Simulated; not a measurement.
Reactions of `C=N[SiH2]CF`.

Calculated with an electronic-structure code (gas phase, PBE0-D4/def2-TZVP geometries, no zero-point term in ΔE). CCSD(T)/CBS is the MP2 limit (def2-TZVPP, def2-QZVPP) plus CCSD(T) − MP2 in def2-TZVPP, frozen cores. This one scheme is used for every species. def2 core potentials past Kr. For Br, Se, Sn outer-core shells are correlated without core-valence functions, which leaves a few kJ/mol of doubt a bond. Scalar relativity is left out up to krypton. One conformer a species, not always the lowest. Close contacts that the SMILES don't draw, and that count in the energies: Al···F 2.01 Å in `FC[SiH2][NH][AlH2]`; Si···N 2.29 Å in `FC1NC[SiH2]1`.

(1) Order these by ΔE at CCSD(T)/CBS, lowest first. (Estimate.)
A. `C=N[SiH2]CF` + HBr → `C=N[SiH2]Br` + `CF`
B. `C=N[SiH2]CF` + H–F → `C=N[SiH2]F` + `CF`
C. `C=N[SiH2]CF` → `C=NCF` + `[SiH2]`
D. `C=N[SiH2]CF` + `Cl[SiH2][SnH3]` → `FC[SiH2][SnH3]` + `C=N[SiH2]Cl`
E. `C=N[SiH2]CF` + `CC(F)(F)[SeH]` → `C=N[SiH2][SeH]` + `CC(F)(F)CF`
F. `C=N[SiH2]CF` → `N/C=C(\F)[SiH3]`
G. `C=N[SiH2]CF` + `[NH2][AlH2]` → `FC[SiH2][NH][AlH2]` + `C=N`
H. `C=N[SiH2]CF` → `FC1NC[SiH2]1`

Largest T1 diagnostic: 0.014, for `[SiH2]`.

Results:

(1) B (-1.69 eV), E (-1.35 eV), A (-1.21 eV), G (-0.46 eV), D (-0.19 eV), F (+0.25 eV), H (+0.52 eV), C (+2.84 eV).

Wall-clock times of runs on species here (2 to 12 atoms): PBE0-D4/def2-TZVPP single point (19 runs), 0.15 to 3.8 s each; PBE0-D4/def2-TZVP vibrational analysis (16 runs), 0.9 s to 2.3 min each. They ran on 2 to 4 threads of various AMD EPYC, Arm Neoverse and Intel Xeon processors (where recorded). Some hosts were shared, so the times are rough. The program was a development build.
